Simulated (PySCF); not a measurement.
Gas-phase reaction: 4 Ga(CH₃)₃ ⇌ 4 GaH(CH₃)₂ + C₄H₈ (1-butene)

Computed with PySCF and rigid-rotor harmonic-oscillator thermochemistry at 1 bar. † marks an energy on the PBE0/def2-TZVP geometry and frequencies; other levels use their own. MP2 and CCSD(T) freeze the core. All species are closed-shell singlets. Ga: all electrons, no relativistic terms. GaH(CH₃)₂: computed as isolated molecules; such fragments, hydroxides, amides, oligomers or adducts are transient or little studied in the gas. MP2 isn't extrapolated to the basis-set limit. CCSD(T) isn't extrapolated to the basis-set limit.

| level | ΔH°(298 K), kJ |
|---|---|
| CCSD(T)/def2-SVP† | ___ |
| HF/def2-TZVP† | 151 |
| MP2/def2-SVP† | ___ |
| MP2/def2-TZVPP† | 240 |
| PBE0/def2-TZVP | 209 |
| ωB97M-V/def2-TZVP† | ___ |
| ωB97X-V/def2-TZVP† | 207 |

Fill in the missing entries.


- CCSD(T)/def2-SVP†, ΔH°(298 K), kJ: 172
- MP2/def2-SVP†, ΔH°(298 K), kJ: 196
- ωB97M-V/def2-TZVP†, ΔH°(298 K), kJ: 206
